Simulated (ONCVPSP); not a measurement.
## Building the ONCV potential for Cl (LDA (Perdew-Wang 92), non-relativistic).

Input for ONCVPSP 4.0.1:

```
# ATOM AND REFERENCE CONFIGURATION
# atsym  z   nc   nv     iexc    psfile
  Cl 17.00    3    2  -001012      upf
#
#   n    l    f
    1    0    2.00
    2    0    2.00
    2    1    6.00
    3    0    1.75
    3    1    5.25
#
# PSEUDOPOTENTIAL AND OPTIMIZATION
# lmax
    2
#
#   l,   rc,      ep,       ncon, nbas, qcut
    0    1.15    0.00    3    7    6.10
    1    0.50    0.00    5    8   19.10
    2    1.00    0.03    4    7   10.80
#
# LOCAL POTENTIAL
# lloc, lpopt,  rc(5),   dvloc0
    4    3    0.35    0.00
#
# VANDERBILT-KLEINMAN-BYLANDER PROJECTORs
# l, nproj, debl
    0    2    1.40
    1    2    1.40
    2    1    2.60
#
# MODEL CORE CHARGE
# icmod, fcfact, rcfact
    3    2.25    1.70
#
# LOG DERIVATIVE ANALYSIS
# epsh1, epsh2, depsh
   -2.00    5.00    0.02
#
# OUTPUT GRID
# rlmax, drl
    6.00    0.01
#
# TEST CONFIGURATIONS
# ncnf
    4
# nvcnf
#   n    l    f
    2
    3    0    2.00
    3    1    5.00
#
    2
    3    0    2.00
    3    1    4.00
#
    2
    3    0    2.00
    3    1    3.00
#
    2
    3    0    2.00
    3    1    1.00
#
```

Command:

```bash
oncvpspnr.x < Cl.dat > Cl.out
```

Resulting log (shortened: citation, most of the input echo, consistency checks and plot data are left out):

```
[... start of the log left out ...]
         0.00100     0.02721      203.21
         0.00010     0.00272      572.39
         0.00001     0.00027     1043.01

   Wellstate for l =  2  n =  3
     eigenvalue =   0.0300
     asymptotic potential =   0.5300
     half-point radius = 61.9503

Calculating optimized projector #   1

 for l=   2

    Fraction of norm inside rc  0.000039
    Optimizing pswf for qcut=  10.80 a_B^-1,  ecut=  58.31 Ha
    Residual kinetic energy error=  4.77D-07 Ha

    Energy error per electron        Cutoff
         Ha          eV             Ha
         0.01000     0.27211        0.01
         0.00100     0.02721        0.26
         0.00010     0.00272        6.60
         0.00001     0.00027       22.53

Construct Vanderbilt / Kleinmman-Bylander projectors

B matrix Hermiticity error, ll=   0
   1   2   -6.6489E-08

  Orthonormal projector coefficients  1.9827E+01  3.5930E+00

B matrix Hermiticity error, ll=   1
   1   2   -2.2142E-10

  Orthonormal projector coefficients -5.1053E+02 -1.9237E+01
oncvpsp: lschvkbb ERROR   2   1 100
```

oncvpspnr.x prints “scalar-relativistic version” in its banner although the run is non-relativistic.

The run stopped because the bound-state solver with the separable projectors failed.

The run took about 1.5 s on one core of a shared server CPU.
